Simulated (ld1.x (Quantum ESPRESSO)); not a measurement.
Pseudopotential generation for silver (Ag): PAW, LDA (PZ), fully relativistic.

- Element: silver
- Generator: ld1.x (Quantum ESPRESSO) 7.5
- Type: PAW
- Functional: LDA (PZ)
- Relativity: fully relativistic
- Frozen core: [Ar] 3d10 4s2
- Valence charge: 17
- Reference configuration: 4p6 4d10 5s1 5p0
- Partial waves: 5s (bound): rcut 2.50, rcutus 2.70 bohr; 5s channel at 0.25 Ry: rcut 2.50, rcutus 2.70 bohr; 4p (bound): rcut 1.55, rcutus 2.00 bohr; 5p (bound, empty): rcut 1.55, rcutus 2.00 bohr; 4d (bound): rcut 1.50, rcutus 1.60 bohr; 4d channel at -0.25 Ry: rcut 1.50, rcutus 1.60 bohr
- Local potential: all-electron potential smoothed inside 2.05 bohr (lloc = -1)
- Core correction: Bessel-smoothed model core inside 1.30 bohr
- Augmentation charge: BESSEL, radius 1.40 bohr

Open shells are filled in proportion to 2j + 1 (rel_dist='average').

All-electron outer shells of the reference configuration (LDA (PZ), scalar-relativistic, ld1.x):

| shell | level (eV) | outermost node (bohr) | outermost maximum (bohr) |
| --- | --- | --- | --- |
| 3d | -358.91 | – | 0.27 |
| 4s | -95.08 | 0.44 | 0.82 |
| 4p | -58.67 | 0.44 | 0.87 |
| 4d | -7.66 | 0.43 | 1.04 |
| 5s | -4.72 | 1.11 | 2.49 |
| 5p | -0.85 | 1.25 | 3.67 |

Problem. Does the generator finish with these settings?

Solution. Yes, a potential is produced and its reference levels are reproduced.

Problem. Tests: 4p6 4d10 5s0 5p0; 4p6 4d9 5s0 5p0; 4p6 4d8 5s0 5p0; 4p6 4d10 5s0 5p1; 4p6 4d9 5s1 5p1; 4p6 4d10 5s0.5 5p0; 4p6 4d9 5s2 5p0. Which has the largest error in its energy relative to the reference configuration, and how large is it?

Solution. 4p6 4d9 5s2 5p0, with +64 meV (all-electron minus pseudo) on +3.96 eV.

The ghost test of this file was not conclusive.

Time and hardware: the calculation behind this took 4.3 s of wall time on one thread (processor not recorded).
